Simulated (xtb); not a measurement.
xtb input (GFN-FF):

```bash
xtb mol.xyz --gfnff --opt tight --chrg 0 --uhf 2
```
mol.xyz:
```
2

Al    -0.00000000    -0.00000000    -0.11472573
H      0.00000000     0.00000000     1.49143454
```

Output:

```
-----------------------------------------------------------
     |                   =====================                   |
     |                           x T B                           |
     |                   =====================                   |
     |                         S. Grimme                         |
     |          Mulliken Center for Theoretical Chemistry        |
     |                    University of Bonn                     |
      -----------------------------------------------------------

   xtb is free software: you can redistribute it and/or modify it under
   the terms of the GNU Lesser General Public License as published by
   the Free Software Foundation, either version 3 of the License, or
   (at your option) any later version.

   xtb is distributed in the hope that it will be useful,
   but WITHOUT ANY WARRANTY; without even the implied warranty of
   MERCHANTABILITY or FITNESS FOR A PARTICULAR PURPOSE.  See the
   GNU Lesser General Public License for more details.

   Cite this work as:
   * C. Bannwarth, E. Caldeweyher, S. Ehlert, A. Hansen, P. Pracht,
     J. Seibert, S. Spicher, S. Grimme, WIREs Comput. Mol. Sci., 2020, 11,
     e01493. DOI: 10.1002/wcms.1493

   for GFN2-xTB:
   * C. Bannwarth, S. Ehlert and S. Grimme., J. Chem. Theory Comput., 2019,
     15, 1652-1671. DOI: 10.1021/acs.jctc.8b01176
   for GFN1-xTB:
   * S. Grimme, C. Bannwarth, P. Shushkov, J. Chem. Theory Comput., 2017,
     13, 1989-2009. DOI: 10.1021/acs.jctc.7b00118
   for GFN0-xTB:
   * P. Pracht, E. Caldeweyher, S. Ehlert, S. Grimme, ChemRxiv, 2019, preprint.
     DOI: 10.26434/chemrxiv.8326202.v1
   for GFN-FF:
   * S. Spicher and S. Grimme, Angew. Chem. Int. Ed., 2020, 59, 15665-15673.
     DOI: 10.1002/anie.202004239

   for ALPB and GBSA implicit solvation:
   * S. Ehlert, M. Stahn, S. Spicher, S. Grimme, J. Chem. Theory Comput.,
     2021, 17, 4250-4261. DOI: 10.1021/acs.jctc.1c00471

   for ddCOSMO and CPCM-X implicit solvation:
   * M. Stahn, S. Ehlert, S. Grimme, J. Phys. Chem. A,
     2023, XX, XXXX-XXXX. DOI: 10.1021/acs.jpca.3c04382

   for DFT-D4:
   * E. Caldeweyher, C. Bannwarth and S. Grimme, J. Chem. Phys., 2017,
     147, 034112. DOI: 10.1063/1.4993215
   * E. Caldeweyher, S. Ehlert, A. Hansen, H. Neugebauer, S. Spicher,
     C. Bannwarth and S. Grimme, J. Chem. Phys., 2019, 150, 154122.
     DOI: 10.1063/1.5090222
   * E. Caldeweyher, J.-M. Mewes, S. Ehlert and S. Grimme, Phys. Chem. Chem. Phys.
     2020, 22, 8499-8512. DOI: 10.1039/D0CP00502A

   for sTDA-xTB:
   * S. Grimme and C. Bannwarth, J. Chem. Phys., 2016, 145, 054103.
     DOI: 10.1063/1.4959605

   in the mass-spec context:
   * V. Asgeirsson, C. Bauer and S. Grimme, Chem. Sci., 2017, 8, 4879.
[...]

........................................................................
.............................. CYCLE    3 ..............................
........................................................................
     iter. time                 ...        0 min,  0.000 sec
 * total energy  :    -0.0906438 Eh     change       -0.1839749E-06 Eh
   gradient norm :     0.0000005 Eh/α   predicted    -0.1228713E-06 ( -33.21%)
   displ. norm   :     0.0000021 α      lambda        0.2275084E-08
   maximum displ.:     0.0000021 α      in ANC's #1, #1, #1, ...

   *** GEOMETRY OPTIMIZATION CONVERGED AFTER 3 ITERATIONS ***

------------------------------------------------------------------------
 total energy gain   :        -0.0000059 Eh       -0.0037 kcal/mol
 total RMSD          :         0.0050179 a0        0.0027 Å
 total power (kW/mol):        -0.0051332 (step)  -14.4243 (real)
------------------------------------------------------------------------

 ANCopt (total)                0 d,  0 h,  0 min,  0.001 sec
 optimizer setup                ...        0 min,  0.000 sec ( 15.526%)
 model hessian                  ...        0 min,  0.000 sec (  5.750%)
 ANC generation                 ...        0 min,  0.000 sec ( 20.964%)
 coordinate transformation      ...        0 min,  0.000 sec (  2.655%)
 single point calculation       ...        0 min,  0.000 sec ( 10.154%)
 optimization log               ...        0 min,  0.000 sec ( 10.239%)
 hessian update                 ...        0 min,  0.000 sec (  0.839%)
 rational function              ...        0 min,  0.000 sec ( 13.327%)

================
 final structure:
================
2
 xtb: 6.7.1 (edcfbbe)
Al           0.00000000000000        0.00000000000000       -0.11207035322475
H            0.00000000000000        0.00000000000000        1.48877916322475
Note: The following floating-point exceptions are signalling: IEEE_DIVIDE_BY_ZERO IEEE_UNDERFLOW_FLAG IEEE_DENORMAL
normal termination of xtb

 Bond Distances (Angstroems)
 ---------------------------
Al1-H2=1.6008        H2-Al1=1.6008
 Al H  Rav=1.6008 sigma=0.0000  Rmin=1.6008  Rmax=1.6008     1

 selected bond angles (degree)
 --------------------

 selected dihedral angles (degree)
 ---------------------------------

           -------------------------------------------------
          |                Final Singlepoint                |
           -------------------------------------------------
         :::::::::::::::::::::::::::::::::::::::::::::::::::::
         ::                     SUMMARY                     ::
         :::::::::::::::::::::::::::::::::::::::::::::::::::::
         :: total energy              -0.090643770062 Eh    ::
         :: gradient norm              0.000000497467 Eh/a0 ::
         ::.................................................::
         :: bond energy               -0.091809592394 Eh    ::
         :: angle energy               0.000000000000 Eh    ::
         :: torsion energy             0.000000000000 Eh    ::
         :: repulsion energy           0.001522631867 Eh    ::
         :: electrostat energy        -0.000124017578 Eh    ::
         :: dispersion energy         -0.000232791958 Eh    ::
         :: HB energy                  0.000000000000 Eh    ::
         :: XB energy                  0.000000000000 Eh    ::
         :: bonded atm energy          0.000000000000 Eh    ::
         :: external energy            0.000000000000 Eh    ::
         :: add. restraining           0.000000000000 Eh    ::
         :: total charge               0.000000000000 e     ::
         :::::::::::::::::::::::::::::::::::::::::::::::::::::

           -------------------------------------------------
          |                Property Printout                |
           -------------------------------------------------

molecular dipole:
                 x           y           z       tot (Debye)
 q only:        0.000       0.000      -0.050       0.126
           -------------------------------------------------
          |                Geometry Summary                 |
           -------------------------------------------------

      molecular mass/u    :       27.9894793
   center of mass at/Å    :        0.0000000       0.0000000      -0.0544215
  moments of inertia/u·Å² :        0.0000000E+00   0.2490050E+01   0.2490050E+01
rotational constants/cm⁻¹ :             Infinity   0.6769999E+01   0.6769999E+01

 * 1 selected distances

     #   Z          #   Z                                           value/Å
     0   0          0   0                                         0.0000000 (max)

 * 0 distinct bonds (by element types)

   Z      Z             #   av. dist./Å        max./Å        min./Å

optimized geometry written to: xtbopt.xyz

           -------------------------------------------------
          | TOTAL ENERGY               -0.090643770062 Eh   |
          | GRADIENT NORM               0.000000497467 Eh/α |
           -------------------------------------------------
########################################################################
[WARNING] Runtime exception occurred
-1- gfnff_setup: Could not read topology file.
########################################################################

------------------------------------------------------------------------
------------------------------------------------------------------------
 total:
 SCF:
 ANC optimizer:
```
